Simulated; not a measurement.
The numbers below are computed, except where a source is named.
All-electron atom: Be2+ in [He].

Code: a radial shooting solver on a logarithmic mesh with Libxc functionals. Model: scalar-relativistic Kohn-Sham, AM05, spin-unpolarised, spherical densities, point nucleus.

Energy parts (eV):
| part | energy |
|---|---|
| total | -367.348 |
| kinetic | 365.114 |
| electron-nucleus | -796.835 |
| Hartree | 122.621 |
| exchange-correlation | -58.248 |

Orbitals (lengths in bohr, moments of r in powers of bohr; r(90%) holds 90 % of the orbital's charge):
orbital  occ.  eigenvalue (eV)  r(90%)
1s          2        -130.9487   0.755

The highest occupied level is 1s at -130.95 eV. For comparison, the ionisation energy in NIST's Atomic Spectra Database is 153.90 eV (theoretical). In exact Kohn-Sham theory the highest level is minus the ionisation energy, but local and semilocal functionals leave it too shallow, through self-interaction and a potential that decays too fast; potentials with the right tail come closer.

The calculation behind this took 0.05 s on one thread (processor not recorded).
